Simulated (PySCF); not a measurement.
Here is a job for PySCF.
```python
from pyscf import gto, scf

mol = gto.Mole()
mol.atom = '''
    C    -0.634119    0.245346    0.097239
    O     0.590776   -0.335222   -0.063726
    H    -1.457005   -0.424712   -0.044856
    H    -0.748046    1.304954   -0.034532
    H     1.283558    0.329461    0.005765
'''
mol.basis = '6-31g*'
mol.charge = 0
mol.spin = 1
mol.verbose = 4
mol.build()

mf = scf.UHF(mol)
mf.kernel()
```

**Question.** What does this run give for the <S^2>, Mulliken (on the basis functions themselves) charges in atom order, total energy, HOMO energy, number of basis functions?

**Answer.** 
```json
{
 "<S^2>": "0.761",
 "Mulliken (on the basis functions themselves) charges in atom order": "C1 -0.08, O2 -0.71, H3 0.18, H4 0.16, H5 0.46",
 "total_energy": "-114.406548 Ha",
 "HOMO energy": "-8.97 eV",
 "number_of_basis_functions": "34"
}
```

These values belong to the state on which the SCF converged, which isn't shown to be the lowest.
